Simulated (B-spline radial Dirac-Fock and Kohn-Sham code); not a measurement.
**Cross section and asymmetry of the 6p1/2 subshell of Db³⁺**

System: the Db³⁺ ion, [Rn] 5f14 6d2 (predicted ground configuration). The computed 6p1/2 threshold is 89.41 eV; without correlation, outer thresholds are uncertain by 1 to 2 eV. With an open shell the threshold is an average over the terms of the final ion.

The computed values come from a radial finite-basis atomic code: the independent-particle Dirac-Slater model, thresholds from Dirac-Fock. Interchannel coupling and autoionising resonances are not included, so magnitudes near threshold are approximate.

| kinetic energy (eV) | σ (Mb) | β |
| --- | --- | --- |
| 1.5 | 1.32 | 1.91 |
| 2.3 | 1.29 | 1.92 |
| 3.7 | 1.24 | 1.93 |
| 5.7 | 1.17 | 1.94 |
| 9.0 | 1.08 | 1.94 |
| 14.0 | 0.947 | 1.93 |
| 21.9 | 0.779 | 1.90 |
| 34.2 | 0.580 | 1.84 |
| 53.5 | 0.381 | 1.74 |
| 83.7 | 0.207 | 1.57 |
| 130.9 | 0.102 | 1.31 |
| 204.6 | 0.0446 | 0.92 |
| 319.9 | 0.0179 | 0.40 |

The cross section shows no minimum in this range. It is largest at the lowest energy, 1.32 Mb. β ranges from 0.17 (at 400.0 eV) to 1.94.
